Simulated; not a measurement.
Q: The table gives one normalised radial function P(r) = r R(r) of Lv in [Rn] 5f14 6d10 7s2 7p2 7d2 (r in bohr). Calculated with a radial shooting solver on a logarithmic mesh with Libxc functionals: scalar-relativistic Kohn-Sham, PBE, spin-unpolarised, spherical densities, finite nucleus; Fermi nuclear charge, rms radius 6.12 fm (estimated from 0.836 A^(1/3) + 0.57 fm).

| r | P |
|---|---|
| 0.0007229 | 0.0000 |
| 0.001206 | 0.0000 |
| 0.002013 | 0.0000 |
| 0.003386 | 0.0002 |
| 0.005649 | 0.0006 |
| 0.009427 | 0.0021 |
| 0.01573 | 0.0066 |
| 0.02625 | 0.0184 |
| 0.0438 | 0.0386 |
| 0.07308 | 0.0439 |
| 0.1229 | -0.0139 |
| 0.2051 | -0.0603 |
| 0.3422 | 0.0525 |
| 0.5711 | 0.0462 |
| 0.9529 | -0.1416 |
| 1.59 | -0.0461 |
| 2.653 | 0.2551 |
| 4.463 | 0.4233 |
| 7.447 | 0.3296 |
| 12.43 | 0.1060 |
| 20.73 | 0.0099 |

Which n and l does it have? It may be an empty orbital.

A: n = 7, l = 2: the number of nodes gives n - l - 1 = 4, the rise at small r (about r^(l+1), flatter next to the nucleus through relativity) gives l, and the extent must fit the shell. The curve is that of 7d. 7d: eigenvalue -1.176 eV, 4 radial nodes at r = 0.113, 0.284, 0.645, 1.73 bohr, <r> = 6.07 bohr, 90 % of the charge inside 9.40 bohr.

The calculation behind this took 0.28 s of wall time on one thread (processor not recorded).
